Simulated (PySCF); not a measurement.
PySCF job for AlGeH5O, SMILES [OH][AlH][GeH3], ωB97X/def2-TZVPD. Geometry: B3LYP-D3(BJ)/def2-SVP. The values are those of a single conformer.

```python
import numpy as np
from pyscf import gto, scf, dft, lo
from pyscf.data import radii
from pyscf.prop.polarizability import rks as pol

mol = gto.M(
    atom='''
    Al   -1.25489746    0.45980700   -0.37583682
    Ge    0.78987019   -0.67791607    0.40900242
    H     1.03437282   -2.00342036   -0.35440443
    H     2.06288091    0.18167956    0.24383090
    H     0.69166692   -1.06306892    1.90609746
    H    -2.71887192   -0.15175955   -0.30703438
    O    -1.03766529    2.02036133   -1.03801741
    H    -1.73090533    2.58950184   -1.38654918
    ''',
    basis='def2-TZVPD',
    charge=0,
    spin=0,
    max_memory=1600,
    verbose=4,
)
mf = dft.RKS(mol, xc='wb97x').density_fit(auxbasis='def2-universal-jkfit')
mf.grids.level = 3
mf.conv_tol = 1e-10
mf.max_cycle = 100
mf.kernel()
mf.analyze()

dm = mf.make_rdm1()
dma, dmb = (dm[0], dm[1]) if dm.ndim == 3 else (dm / 2, dm / 2)
S, Zs, sl = mol.intor('int1e_ovlp'), mol.atom_charges(), mol.aoslice_by_atom()[:, 2:]
def atom_sum(d, blocks=sl):
    return np.array([d[p0:p1].sum() for p0, p1 in blocks])
pop = {'Mulliken': (atom_sum(np.diag(dma @ S)), atom_sum(np.diag(dmb @ S)))}
for name, c in (('lowdin', lo.orth_ao(mol, 'lowdin', pre_orth_ao=None)), ('meta_lowdin', lo.orth_ao(mol, 'meta_lowdin'))):
    c = S @ c
    pop[name] = (atom_sum(np.diag(c.T @ dma @ c)), atom_sum(np.diag(c.T @ dmb @ c)))
orbo = mf.mo_coeff[:, mf.mo_occ > 0]
c = S @ lo.vec_lowdin(lo.iao.iao(mol, orbo), S)
ref = lo.iao.reference_mol(mol).aoslice_by_atom()[:, 2:]
pop['IAO'] = (atom_sum(np.diag(c.T @ dma @ c), ref), atom_sum(np.diag(c.T @ dmb @ c), ref))
for name, (a, b) in pop.items():
    print(name, 'charges', (Zs - a - b).round(4), 'spin', (a - b).round(4))
PS, RS = (dma + dmb) @ S, (dma - dmb) @ S
mayer = np.array([[(PS[a:b, c:d] * PS[c:d, a:b].T + RS[a:b, c:d] * RS[c:d, a:b].T).sum() for c, d in sl] for a, b in sl])
c = S @ lo.orth_ao(mol, 'lowdin', pre_orth_ao=None)
wa, wb = c.T @ dma @ c, c.T @ dmb @ c
wiberg = np.array([[2 * (wa[a:b, e:f]**2 + wb[a:b, e:f]**2).sum() for e, f in sl] for a, b in sl])
for i in range(mol.natm):
    for j in range(i):
        if max(mayer[i, j], wiberg[i, j]) > 0.1:
            print(f'bond order {mol.atom_symbol(j)}{j + 1}-{mol.atom_symbol(i)}{i + 1}: Mayer {mayer[i, j]:.3f}, Wiberg (Lowdin) {wiberg[i, j]:.3f}')
# multipoles about the centre of nuclear charge
Zn = np.array([gto.charge(mol.atom_pure_symbol(i)) for i in range(mol.natm)])
O = Zn @ mol.atom_coords() / Zn.sum()
R = mol.atom_coords() - O
with mol.with_common_orig(O):
    r, rr = mol.intor('int1e_r'), mol.intor('int1e_rr').reshape(3, 3, mol.nao, mol.nao)
dip = (Zs @ R - np.einsum('xij,ij->x', r, dma + dmb)) * 2.541746473
q2 = np.einsum('a,ax,ay->xy', Zs, R, R) - np.einsum('xyij,ij->xy', rr, dma + dmb)
quad = (1.5 * q2 - 0.5 * np.trace(q2) * np.eye(3)) * 1.3450342
print('dipole / D', dip.round(4), 'traceless quadrupole (Buckingham) / D A', quad.round(4))
# charges fitted to the electrostatic potential on shells of 1.4 to 2.0 van der Waals radii
rv = radii.VDW[Zn]
leb = dft.LebedevGrid.MakeAngularGrid(50)[:, :3]
pts = np.vstack([p for s in (1.4, 1.6, 1.8, 2.0) for i in range(mol.natm) for p in [mol.atom_coord(i) + s * rv[i] * leb]
                 for p in [p[(np.linalg.norm(p[:, None] - mol.atom_coords(), axis=2) >= s * rv - 1e-6).all(1)]]])
A = 1 / np.linalg.norm(pts[:, None] - mol.atom_coords(), axis=2)
V = A @ Zs - np.hstack([np.einsum('gij,ij->g', mol.intor('int1e_grids', grids=p), dma + dmb) for p in np.array_split(pts, 40)])
n = mol.natm
esp = np.linalg.solve(np.block([[A.T @ A, np.ones((n, 1))], [np.ones((1, n)), np.zeros((1, 1))]]), np.r_[A.T @ V, mol.charge])[:n]
print('ESP charges', esp.round(4))
p = pol.Polarizability(mf)
p.max_cycle_cphf = 60
try:
    alpha = p.polarizability()
except RuntimeError as err:
    print('polarisability failed:', err)
```

Output:

```
PySCF version 2.14.0

[INPUT] verbose = 4
[INPUT] num. atoms = 8
[INPUT] num. electrons = 58
[INPUT] charge = 0
[INPUT] spin (= nelec alpha-beta = 2S) = 0
[INPUT] symmetry False subgroup None
[INPUT] Mole.unit = angstrom
[INPUT] Symbol           X                Y                Z      unit          X                Y                Z       unit  Magmom
[INPUT]  1 Al    -1.254897460000   0.459807000000  -0.375836820000 AA   -2.371412513812   0.868909300158  -0.710228657327 Bohr   0.0
[INPUT]  2 Ge     0.789870190000  -0.677916070000   0.409002420000 AA    1.492638333058  -1.281075707741   0.772902558084 Bohr   0.0
[INPUT]  3 H      1.034372820000  -2.003420360000  -0.354404430000 AA    1.954681340494  -3.785915792778  -0.669727310033 Bohr   0.0
[INPUT]  4 H      2.062880910000   0.181679560000   0.243830900000 AA    3.898279947494   0.343324610831   0.460773621706 Bohr   0.0
[INPUT]  5 H      0.691666920000  -1.063068920000   1.906097460000 AA    1.307061048221  -2.008909110337   3.602002166129 Bohr   0.0
[INPUT]  6 H     -2.718871920000  -0.151759550000  -0.307034380000 AA   -5.137923296570  -0.286783986287  -0.580210889026 Bohr   0.0
[INPUT]  7 O     -1.037665290000   2.020361330000  -1.038017410000 AA   -1.960903207067   3.817929586362  -1.961568617430 Bohr   0.0
[INPUT]  8 H     -1.730905330000   2.589501840000  -1.386549180000 AA   -3.270937021250   4.893449276657  -2.620198208440 Bohr   0.0

nuclear repulsion = 224.284336671261
number of shells = 72
number of NR pGTOs = 285
number of NR cGTOs = 182
basis = def2-TZVPD
ecp = {}


[settings echo left out]
init E= -2396.92058493328
  HOMO = -0.281101271508824  LUMO = -0.032216873092258  gap/eV = 6.77249
cycle= 1 E= -2397.63125646931  delta_E= -0.711  |g|= 0.973  |ddm|= 2.35
  HOMO = -0.258000404760232  LUMO = 0.0125260764929639  gap/eV = 7.36140
cycle= 2 E= -2397.57830504969  delta_E= 0.053  |g|= 1.17  |ddm|= 1.25
  HOMO = -0.366972626298391  LUMO = 0.0106970824502375  gap/eV = 10.27692
cycle= 3 E= -2397.77284983937  delta_E= -0.195  |g|= 0.0793  |ddm|= 0.674
  HOMO = -0.362362214316583  LUMO = 0.0170373143932249  gap/eV = 10.32399
cycle= 4 E= -2397.77390900845  delta_E= -0.00106  |g|= 0.0497  |ddm|= 0.0955
  HOMO = -0.362736802601518  LUMO = 0.0181395075576502  gap/eV = 10.36417
cycle= 5 E= -2397.77423111174  delta_E= -0.000322  |g|= 0.00594  |ddm|= 0.0472
  HOMO = -0.363308246669853  LUMO = 0.0179696938913197  gap/eV = 10.37510
cycle= 6 E= -2397.77424814977  delta_E= -1.7e-05  |g|= 0.0013  |ddm|= 0.0184
  HOMO = -0.363313323559701  LUMO = 0.017981840711388  gap/eV = 10.37557
cycle= 7 E= -2397.77424915714  delta_E= -1.01e-06  |g|= 0.000358  |ddm|= 0.00538
  HOMO = -0.363317901506889  LUMO = 0.0179883625289902  gap/eV = 10.37587
cycle= 8 E= -2397.77424922778  delta_E= -7.06e-08  |g|= 9.84e-05  |ddm|= 0.00124
  HOMO = -0.363322325437693  LUMO = 0.0179917101707086  gap/eV = 10.37608
cycle= 9 E= -2397.77424923374  delta_E= -5.96e-09  |g|= 2.27e-05  |ddm|= 0.000346
  HOMO = -0.363322639514266  LUMO = 0.0179911412345312  gap/eV = 10.37608
cycle= 10 E= -2397.7742492342  delta_E= -4.66e-10  |g|= 4.92e-06  |ddm|= 7.65e-05
  HOMO = -0.363322220955702  LUMO = 0.0179914479126637  gap/eV = 10.37607
cycle= 11 E= -2397.77424923423  delta_E= -3.09e-11  |g|= 1.66e-06  |ddm|= 1.38e-05
  HOMO = -0.36332243559383  LUMO = 0.0179912724027266  gap/eV = 10.37607
Extra cycle  E= -2397.77424923424  delta_E= -2.27e-12  |g|= 8.71e-07  |ddm|= 2.96e-06
converged SCF energy = -2397.77424923424
**** SCF Summaries ****
Total Energy =                       -2397.774249234235867
Nuclear Repulsion Energy =             224.284336671261087
One-electron Energy =                -3786.492291672299416
Two-electron Energy =                 1164.433705766802632
Two-electron Coulomb Energy =         1272.647180637498195
DFT Exchange-Correlation Energy =     -108.213474870695535
HOMO-LUMO gap [eV] =                    10.376074503011852
**** MO energy ****
MO #1   energy= -398.533253793429  occ= 2
MO #2   energy= -56.0495558422275  occ= 2
MO #3   energy= -49.7887441400838  occ= 2
MO #4   energy= -44.310011854279   occ= 2
MO #5   energy= -44.3099302155816  occ= 2
MO #6   energy= -44.3098439196725  occ= 2
MO #7   energy= -19.1849288715518  occ= 2
MO #8   energy= -6.30056558206681  occ= 2
MO #9   energy= -4.47536298903466  occ= 2
MO #10  energy= -4.47515399848374  occ= 2
MO #11  energy= -4.47455654413516  occ= 2
MO #12  energy= -4.2482154467118   occ= 2
MO #13  energy= -2.80287086341844  occ= 2
MO #14  energy= -2.79535841051659  occ= 2
MO #15  energy= -2.79441154832856  occ= 2
MO #16  energy= -1.30650541584459  occ= 2
MO #17  energy= -1.30640455293627  occ= 2
MO #18  energy= -1.30417820213622  occ= 2
MO #19  energy= -1.30377510150902  occ= 2
MO #20  energy= -1.30369212040685  occ= 2
MO #21  energy= -1.10044925954501  occ= 2
MO #22  energy= -0.672381490644227 occ= 2
MO #23  energy= -0.617276869885572 occ= 2
MO #24  energy= -0.496217886867839 occ= 2
MO #25  energy= -0.442350426081683 occ= 2
[...]
pop of  0 Al 2pz          1.99979
pop of  0 Al 3px          0.73506
pop of  0 Al 3py          0.36291
pop of  0 Al 3pz          0.20569
pop of  0 Al 4px          0.00850
pop of  0 Al 4py          0.00637
pop of  0 Al 4pz          0.00233
pop of  0 Al 5px          0.00084
pop of  0 Al 5py          0.00043
pop of  0 Al 5pz          0.00024
pop of  0 Al 6px          0.00019
pop of  0 Al 6py          0.00049
pop of  0 Al 6pz          0.00012
pop of  0 Al 3dxy         0.01085
pop of  0 Al 3dyz         0.00643
pop of  0 Al 3dz^2        0.00508
pop of  0 Al 3dxz         0.00285
pop of  0 Al 3dx2-y2      0.00600
pop of  0 Al 4dxy         0.00057
pop of  0 Al 4dyz         0.00026
pop of  0 Al 4dz^2        0.00012
pop of  0 Al 4dxz         0.00014
pop of  0 Al 4dx2-y2      0.00088
pop of  0 Al 5dxy         0.00127
pop of  0 Al 5dyz         0.00058
pop of  0 Al 5dz^2        0.00037
pop of  0 Al 5dxz         0.00051
pop of  0 Al 5dx2-y2      0.00153
pop of  0 Al 4f-3         0.00079
pop of  0 Al 4f-2         0.00053
pop of  0 Al 4f-1         0.00062
pop of  0 Al 4f+0         0.00012
pop of  0 Al 4f+1         0.00017
pop of  0 Al 4f+2         0.00026
pop of  0 Al 4f+3         0.00038
pop of  1 Ge 1s           1.99998
pop of  1 Ge 2s           1.99968
pop of  1 Ge 3s           1.99902
pop of  1 Ge 4s           1.16014
pop of  1 Ge 5s           0.00188
pop of  1 Ge 6s           0.00151
pop of  1 Ge 7s           0.00053
pop of  1 Ge 2px          1.99995
pop of  1 Ge 2py          1.99995
pop of  1 Ge 2pz          1.99995
pop of  1 Ge 3px          1.99982
pop of  1 Ge 3py          1.99982
pop of  1 Ge 3pz          1.99982
pop of  1 Ge 4px          0.98290
pop of  1 Ge 4py          0.90717
pop of  1 Ge 4pz          0.88820
pop of  1 Ge 5px          0.00403
pop of  1 Ge 5py          0.00472
pop of  1 Ge 5pz          0.00436
pop of  1 Ge 6px          0.00018
pop of  1 Ge 6py          0.00015
pop of  1 Ge 6pz          0.00011
pop of  1 Ge 3dxy         1.99900
pop of  1 Ge 3dyz         1.99906
pop of  1 Ge 3dz^2        1.99888
pop of  1 Ge 3dxz         1.99932
pop of  1 Ge 3dx2-y2      1.99912
pop of  1 Ge 4dxy         0.00333
pop of  1 Ge 4dyz         0.00257
pop of  1 Ge 4dz^2        0.00339
pop of  1 Ge 4dxz         0.00114
pop of  1 Ge 4dx2-y2      0.00201
pop of  1 Ge 5dxy         0.00223
pop of  1 Ge 5dyz         0.00106
pop of  1 Ge 5dz^2        0.00108
pop of  1 Ge 5dxz         0.00125
pop of  1 Ge 5dx2-y2      0.00143
pop of  1 Ge 6dxy         0.00037
pop of  1 Ge 6dyz         0.00028
pop of  1 Ge 6dz^2        0.00035
pop of  1 Ge 6dxz         0.00022
pop of  1 Ge 6dx2-y2      0.00054
pop of  1 Ge 7dxy         0.00015
pop of  1 Ge 7dyz         0.00012
pop of  1 Ge 7dz^2        0.00010
pop of  1 Ge 7dxz         0.00016
pop of  1 Ge 7dx2-y2      0.00026
pop of  1 Ge 4f-3         0.00087
pop of  1 Ge 4f-2         0.00010
pop of  1 Ge 4f-1         0.00028
pop of  1 Ge 4f+0         0.00063
pop of  1 Ge 4f+1         0.00008
pop of  1 Ge 4f+2         0.00007
pop of  1 Ge 4f+3         0.00012
pop of  2 H 1s            1.04820
pop of  2 H 2s            0.00175
pop of  2 H 3s            0.00034
pop of  2 H 2px           0.00042
pop of  2 H 2py           0.00156
pop of  2 H 2pz           0.00059
pop of  2 H 3px           0.00090
pop of  2 H 3py           0.00033
pop of  2 H 3pz           0.00071
pop of  3 H 1s            1.04380
pop of  3 H 2s            0.00203
pop of  3 H 3s            0.00030
pop of  3 H 2px           0.00157
pop of  3 H 2py           0.00087
pop of  3 H 2pz           0.00035
pop of  3 H 3px           0.00047
pop of  3 H 3py           0.00092
pop of  3 H 3pz           0.00083
pop of  4 H 1s            1.04845
pop of  4 H 2s            0.00175
pop of  4 H 3s            0.00034
pop of  4 H 2px           0.00032
pop of  4 H 2py           0.00041
pop of  4 H 2pz           0.00185
pop of  4 H 3px           0.00101
pop of  4 H 3py           0.00066
pop of  4 H 3pz           0.00029
pop of  5 H 1s            1.15669
pop of  5 H 2s            0.00101
pop of  5 H 3s            0.00114
pop of  5 H 2px           0.00262
pop of  5 H 2py           0.00106
pop of  5 H 2pz           0.00034
pop of  5 H 3px           0.00059
pop of  5 H 3py           0.00104
pop of  5 H 3pz           0.00044
pop of  6 O 1s            1.99996
pop of  6 O 2s            1.62012
pop of  6 O 3s            0.00205
pop of  6 O 4s            0.00122
pop of  6 O 5s            0.00074
pop of  6 O 6s            0.00016
pop of  6 O 2px           1.70607
pop of  6 O 2py           1.64746
pop of  6 O 2pz           1.77318
pop of  6 O 3px           0.00651
pop of  6 O 3py           0.00360
pop of  6 O 3pz           0.00405
pop of  6 O 4px           0.00122
pop of  6 O 4py           0.00095
pop of  6 O 4pz           0.00096
pop of  6 O 5px           0.00095
pop of  6 O 5py           0.00063
pop of  6 O 5pz           0.00141
pop of  6 O 3dxy          0.00244
pop of  6 O 3dyz          0.00114
pop of  6 O 3dz^2         0.00119
pop of  6 O 3dxz          0.00202
pop of  6 O 3dx2-y2       0.00237
pop of  6 O 4dxy          0.00035
pop of  6 O 4dyz          0.00025
pop of  6 O 4dz^2         0.00021
pop of  6 O 4dxz          0.00035
pop of  6 O 4dx2-y2       0.00044
pop of  6 O 5dxy          0.00055
pop of  6 O 5dyz          0.00024
pop of  6 O 5dz^2         0.00013
pop of  6 O 5dxz          0.00018
pop of  6 O 5dx2-y2       0.00014
pop of  6 O 4f-3          0.00024
pop of  6 O 4f-2          0.00026
pop of  6 O 4f-1          0.00015
pop of  6 O 4f+0          0.00016
pop of  6 O 4f+1          0.00005
pop of  6 O 4f+2          0.00014
pop of  6 O 4f+3          0.00010
pop of  7 H 1s            0.63606
pop of  7 H 2s            0.00546
pop of  7 H 3s            0.00549
pop of  7 H 2px           0.00231
pop of  7 H 2py           0.00198
pop of  7 H 2pz           0.00265
pop of  7 H 3px           0.00094
pop of  7 H 3py           0.00045
pop of  7 H 3pz           0.00019
 [note: PySCF takes these on meta-Lowdin orbitals]
 ** Mulliken atomic charges  **
charge of    0Al =      0.73933
charge of    1Ge =      0.02652
charge of    2H =     -0.05481
charge of    3H =     -0.05114
charge of    4H =     -0.05509
charge of    5H =     -0.16494
charge of    6O =     -0.78434
charge of    7H =      0.34446
Dipole moment(X, Y, Z, Debye): -1.41715,  0.36286, -0.35319
Mulliken charges [ 0.4254 -0.04   -0.0289 -0.0038 -0.028  -0.1772 -0.4347  0.2873] spin [0. 0. 0. 0. 0. 0. 0. 0.]
lowdin charges [ 0.3342  0.5555 -0.1658 -0.1555 -0.1657 -0.1293 -0.2934  0.02  ] spin [0. 0. 0. 0. 0. 0. 0. 0.]
meta_lowdin charges [ 0.7393  0.0265 -0.0548 -0.0511 -0.0551 -0.1649 -0.7843  0.3445] spin [0. 0. 0. 0. 0. 0. 0. 0.]
IAO charges [ 0.8641  0.0673 -0.0799 -0.0754 -0.0802 -0.2306 -0.8306  0.3653] spin [0. 0. 0. 0. 0. 0. 0. 0.]
bond order Al1-Ge2: Mayer 0.959, Wiberg (Lowdin) 0.941
bond order Al1-H3: Mayer 0.014, Wiberg (Lowdin) 0.160
bond order Ge2-H3: Mayer 0.967, Wiberg (Lowdin) 0.980
bond order Al1-H4: Mayer 0.016, Wiberg (Lowdin) 0.156
bond order Ge2-H4: Mayer 0.977, Wiberg (Lowdin) 0.975
bond order H3-H4: Mayer 0.003, Wiberg (Lowdin) 0.131
bond order Al1-H5: Mayer 0.013, Wiberg (Lowdin) 0.160
bond order Ge2-H5: Mayer 0.968, Wiberg (Lowdin) 0.980
bond order H3-H5: Mayer 0.005, Wiberg (Lowdin) 0.133
bond order H4-H5: Mayer 0.003, Wiberg (Lowdin) 0.131
bond order Al1-H6: Mayer 0.884, Wiberg (Lowdin) 0.878
bond order Ge2-H6: Mayer 0.021, Wiberg (Lowdin) 0.115
bond order Al1-O7: Mayer 1.191, Wiberg (Lowdin) 1.727
bond order Ge2-O7: Mayer -0.005, Wiberg (Lowdin) 0.180
bond order H6-O7: Mayer 0.028, Wiberg (Lowdin) 0.170
bond order Al1-H8: Mayer 0.024, Wiberg (Lowdin) 0.174
bond order O7-H8: Mayer 0.938, Wiberg (Lowdin) 1.291
dipole / D [-1.4172  0.3629 -0.3532] traceless quadrupole (Buckingham) / D A [[-1.404  -5.1834  1.7372]
 [-5.1834 -1.0865  0.9477]
 [ 1.7372  0.9477  2.4905]]
ESP charges [ 0.8604 -0.1406 -0.0238  0.0051 -0.0263 -0.2911 -0.7897  0.4061]
Isotropic polarizability 68.1388896119
Polarizability anisotropy 13.2840026274
 [note: PySCF takes this from the diagonal elements only, so it depends on the axes; the off-diagonal elements (xy -6.31, xz 5.24, yz -4.50 bohr^3) are left out, and the rotation-invariant anisotropy is larger]
```

The run converged.

Cost: about 80 core-seconds (a rough figure).
